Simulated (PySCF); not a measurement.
Geometry (Å), X unknown:
```json
{"atom": "X1", "x": "0.00", "y": "0.01", "z": "-0.26"}
{"atom": "N2", "x": "-0.03", "y": "-0.01", "z": "1.37"}
{"atom": "O3", "x": "1.60", "y": "-0.81", "z": "-0.73"}
{"atom": "C4", "x": "2.66", "y": "-1.38", "z": "-0.01"}
{"atom": "H5", "x": "2.47", "y": "-1.34", "z": "1.08"}
{"atom": "H6", "x": "3.60", "y": "-0.83", "z": "-0.23"}
{"atom": "H7", "x": "2.80", "y": "-2.43", "z": "-0.31"}
{"atom": "O8", "x": "-0.08", "y": "1.82", "z": "-0.72"}
{"atom": "C9", "x": "-0.15", "y": "3.02", "z": "-0.01"}
{"atom": "H10", "x": "-0.14", "y": "2.84", "z": "1.08"}
{"atom": "H11", "x": "-1.07", "y": "3.56", "z": "-0.27"}
{"atom": "H12", "x": "0.71", "y": "3.66", "z": "-0.27"}
{"atom": "O13", "x": "-1.51", "y": "-0.96", "z": "-0.78"}
{"atom": "C14", "x": "-2.51", "y": "-1.65", "z": "-0.10"}
{"atom": "H15", "x": "-2.44", "y": "-1.50", "z": "0.99"}
{"atom": "H16", "x": "-2.44", "y": "-2.73", "z": "-0.32"}
{"atom": "H17", "x": "-3.50", "y": "-1.29", "z": "-0.44"}
```

Total charge 0, multiplicity 1, PBE0-D3(BJ)/def2-SVP geometry.

GIAO shieldings of the other atoms, PBE0, x2c-TZVPall-2c with free s on X and pcSseg-1 elsewhere, two-component X2C with screened spin–orbit coupling, gas phase (PySCF).

```tsv
atoms	spin-free (ppm)	with spin–orbit (ppm)
O3/O8/O13	36.8	37.6
N2	-656.6	-662.8
C4/C9/C14	107.7	108.3
H5/H6/H7/H10/H11/H12/H15/H16/H17	26.34	26.21
```

The difference holds spin–orbit coupling.

Problem. What is X, and roughly what is its own shielding with spin–orbit coupling?

Solution. X is molybdenum (Mo); σ = -426 ppm at X1. The compound is MoN(OMe)3 (C[O][Mo](#[N])([O]C)[O]C, C₃H₉MoNO₃).

Cost: of two timed runs behind this (inputs of 17 atoms), the shorter needed 91 s of wall time and the longer 5.2 min, on one thread of Intel Xeon Platinum 8488C. The hosts were shared with other jobs, which can slow a run.
